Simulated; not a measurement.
A structure relaxed at PBE-D4/def2-SVP, charge 0, singlet:

```xyz
15

Ru   -0.0061    0.0069    0.0057
P     1.3681   -1.4328   -1.1946
H     1.2008   -1.5483   -2.6125
H     1.3683   -2.8308   -0.8824
H     2.7857   -1.2281   -1.1801
P    -1.3817    1.4473    1.2065
H    -2.7905    1.1984    1.2519
H    -1.4399    2.8314    0.8469
H    -1.1689    1.6198    2.6113
C    -0.8996    0.4955   -1.6220
O    -1.4240    0.7732   -2.6294
C     1.5402    0.9874    0.5836
O     2.5007    1.5634    0.9192
C    -0.6422   -1.4793    1.0414
O    -1.0110   -2.4040    1.6545
```

(1) Give its formula, name or SMILES.

(2) Summarise the bond lengths by kind (pairs closer than 1.2 times the sum of covalent radii, bridged metal pairs left out).

Answers

(1) Ru(PH3)2(CO)3 (C3H6O3P2Ru).

(2) 3 × C–O 1.17 Å; 3 × C–Ru 1.92 Å; 2 × P–Ru 2.32 to 2.33 Å; 6 × H–P 1.43 Å. The metal has 5 neighbours: P 2.32 Å, P 2.33 Å, C 1.92 Å, C 1.92 Å, C 1.92 Å.

In the def2 sets Ru takes a core potential; there is no spin–orbit coupling.

Cost: the PBE-D4/def2-SVP relaxation behind this (15 atoms in its input) took 47 s of wall time on one NVIDIA H100 GPU, with 2 threads of AMD EPYC 7R13. The host and GPU were shared with other jobs. The program was a development build.
